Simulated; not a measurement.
Results of a calculation; reference values are marked as such.
At54+, 31 electrons, occupied as [Ar] 3d10 4s2 4p1 (the NIST ground configuration).

Level of theory: Dirac Kohn-Sham, PBE, spin-unpolarised, spherical densities, finite nucleus; open shells fill j = l - 1/2 first; Fermi nuclear charge, rms radius 5.5391 fm (a radial shooting solver on a logarithmic mesh with Libxc functionals).

Energy parts (eV):
| part | energy |
|---|---|
| total | -561741.34 |
| kinetic | 672233.40 |
| electron-nucleus | -1324242.68 |
| Hartree | 98335.99 |
| exchange-correlation | -8068.05 |

Orbitals (lengths in bohr, moments of r in powers of bohr; r(max) is where P^2 peaks):
orbital  occ.  eigenvalue (eV)      <r^2>    r(max)       <r^4>
1s1/2       2        -98749.46  0.0003253  0.009301   2.956e-07
2s1/2       2        -20357.72   0.004836   0.05451  0.00004130
2p1/2       2        -19716.58   0.003379   0.03960  0.00002407
2p3/2       4        -17105.82   0.004544   0.04764  0.00004044
3s1/2       2        -7104.297    0.03027    0.1521    0.001373
3p1/2       2        -6820.465    0.02728    0.1413    0.001168
3p3/2       4        -6206.424    0.03291    0.1568    0.001668
3d3/2       4        -5756.012    0.02470    0.1210    0.001048
3d5/2       6        -5624.675    0.02620    0.1252    0.001163
4s1/2       2        -3484.960     0.1166    0.3197     0.01883
4p1/2       1        -3360.910     0.1136    0.3137     0.01819
4p3/2       0        -3149.422     0.1297    0.3376     0.02354

The highest occupied level is 4p1/2 at -3360.9 eV. The electron density at the nucleus is 3.512e+06 e/bohr^3. The density falls to 0.001 e/bohr^3 at r = 0.79 bohr.

Timing: the run behind this took 0.08 s on one thread (processor not recorded).
